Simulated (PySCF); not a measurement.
PySCF input for B(H)3(OMe2) (C2H9BO), SMILES B.COC (of its parts, which are bonded in the computed structure), neutral, multiplicity 1, C-PCM-ωB97X/def2-SVP. Geometry: r2SCAN-D4/def2-SVP. The structure was generated by enumeration; whether it is a known compound was not checked.

```python
import numpy as np
from pyscf import gto, scf, dft
from pyscf.solvent import pcm

mol = gto.M(
    atom='''
    B     1.58857457    0.07740251   -0.00000001
    H     2.00317337   -0.42725285    1.02778629
    H     2.00317336   -0.42725285   -1.02778634
    H     1.57836629    1.30358239   -0.00000001
    C    -0.69420075    0.06876629   -1.19379501
    O    -0.01037307   -0.32743710   -0.00000000
    C    -0.69420073    0.06876628    1.19379503
    H    -0.72591226    1.16919466   -1.26178511
    H    -0.12021145   -0.33911647   -2.03257924
    H    -1.71097255   -0.35097213   -1.17678492
    H    -1.71097252   -0.35097213    1.17678496
    H    -0.72591223    1.16919466    1.26178512
    H    -0.12021141   -0.33911646    2.03257923
    ''',
    basis='def2-SVP',
    charge=0,
    spin=0,
    max_memory=1600,
    verbose=3,
)
mf = dft.RKS(mol, xc='wb97x').density_fit(auxbasis='def2-universal-jkfit')
mf.grids.level = 3
mf.conv_tol = 1e-9
mf.max_cycle = 100
mf.kernel()
res = {}
for name, eps in {'water': 78.355, 'acetonitrile': 35.688, '1-octanol': 9.8629}.items():
    s = mf.PCM()
    s.with_solvent.method, s.with_solvent.eps, s.with_solvent.lebedev_order = 'C-PCM', eps, 29
    s.kernel(mf.make_rdm1())
    res[name] = (s.e_tot, eps, s.dip_moment(), s.mo_energy, s.converged)
    print(f'{name}: electrostatic solvation free energy {(s.e_tot - mf.e_tot) * 627.509474:.3f} kcal/mol')
```

It prints:

```
converged SCF energy = -181.47643552853

WARN: PCM is an experimental feature. It is still in testing.
Features and APIs may be changed in the future.

converged SCF energy = -181.488648104252
Dipole moment(X, Y, Z, Debye): -5.96161,  0.19294,  0.00000
water: electrostatic solvation free energy -7.664 kcal/mol

WARN: PCM is an experimental feature. It is still in testing.
Features and APIs may be changed in the future.

converged SCF energy = -181.488429080669
Dipole moment(X, Y, Z, Debye): -5.94261,  0.19134,  0.00000
acetonitrile: electrostatic solvation free energy -7.526 kcal/mol

WARN: PCM is an experimental feature. It is still in testing.
Features and APIs may be changed in the future.

converged SCF energy = -181.487391591021
Dipole moment(X, Y, Z, Debye): -5.85300,  0.18390,  0.00000
1-octanol: electrostatic solvation free energy -6.875 kcal/mol
```

The calculation finished and met its thresholds.
